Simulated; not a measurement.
`BC1(O)CC1` + CH₄ → `BC1(C)CC1` + H₂O  (formal exchange of groups at a C–O bond)

Calculated with an electronic-structure code (gas phase, PBE0-D4/def2-TZVP geometries, no zero-point term in ΔE). CBS: MP2 limit from def2 TZ/QZ plus the TZ coupled-cluster correction, frozen cores. This one scheme is used for every species. Each species was taken in one conformer, which may not be the lowest.

`BC1(O)CC1`:

Cartesian coordinates in Å:
```
B 0.713 -0.433 1.074
C -0.422 -0.539 0.096
O -1.734 -0.372 0.429
C -0.126 -0.225 -1.304
C 0.344 0.872 -0.371
H 0.439 -0.136 2.205
H 1.816 -0.782 0.782
H -1.795 -0.389 1.390
H -0.983 -0.019 -1.934
H 0.670 -0.782 -1.783
H 1.402 1.097 -0.379
H -0.322 1.708 -0.205
```

CH₄:

```xyz
5

C     0.000    0.000    0.000
H     0.100    1.085    0.006
H    -0.642   -0.310    0.824
H     0.983   -0.456    0.113
H    -0.442   -0.319   -0.944
```

`BC1(C)CC1`:

Z-matrix (Å, degrees):
```
C
C 1 1.510
C 1 1.527 2 116.6
B 1 1.523 2 121.1 3 151.6
C 1 1.538 2 116.3 3 -64.8
H 2 1.093 1 111.1 3 -87.7
H 2 1.093 1 111.2 3 152.5
H 2 1.094 1 111.6 3 32.2
H 3 1.084 1 115.0 2 4.3
H 3 1.082 1 118.2 2 145.2
H 4 1.199 1 121.8 2 3.2
H 4 1.200 1 119.1 2 -177.9
H 5 1.082 1 118.5 2 -144.8
H 5 1.084 1 114.6 2 -4.2
```

H₂O:

Cartesian coordinates in Å:
```
O -0.311 0.122 0.199
H -0.300 -0.412 -0.598
H 0.612 0.290 0.399
```

| species | CCSD(T)/CBS(def2) energy (Eh) |
| --- | --- |
| `BC1(O)CC1` | -218.28084 |
| CH₄ | -40.46206 |
| `BC1(C)CC1` | -182.37911 |
| H₂O | -76.37941 |

(1) Work out ΔE.

Largest T1 diagnostic among the species: 0.011.

Results:

(1) ΔE = (-182.37911) + (-76.37941) − (-218.28084) − (-40.46206) = -0.01562 Eh = -41.0 kJ/mol.

From PBE to PBE0 (25 % exact exchange), in def2-TZVPP and without D4, ΔE moves by −10.1 kJ/mol. In def2-TZVPP, CCSD(T) changes the Hartree–Fock value by +17.9 kJ/mol (the triples alone add +5.7 kJ/mol) and MP2 changes it by +14.4 kJ/mol. The D4 term adds −4.2 kJ/mol with B3LYP and −2.5 kJ/mol with PBE0; it sums over pairs of atoms, weighted by their polarisabilities, and B3LYP, whose exchange is more repulsive, gets the larger term.

B3LYP here is the variant with VWN-RPA as its local correlation; programs differ in this.

Wall-clock times of runs on species here (3 to 14 atoms): PBE0-D4/def2-TZVP vibrational analysis (2 runs), 0.8 to 1.7 s each on 2 threads; PBE0-D4/def2-TZVPP single point (4 runs), 0.2 to 3.3 s each on 2 to 4 threads; PBE0-D4/def2-TZVP relaxation (4 runs), 0.8 to 91 s each on 2 to 4 threads; CCSD(T)/def2-TZVPP single point (4 runs), 0.3 s to 3.4 min each on 2 to 4 threads. The processor was Arm Neoverse V1 (where recorded). Some hosts were shared, and the program was a development build.
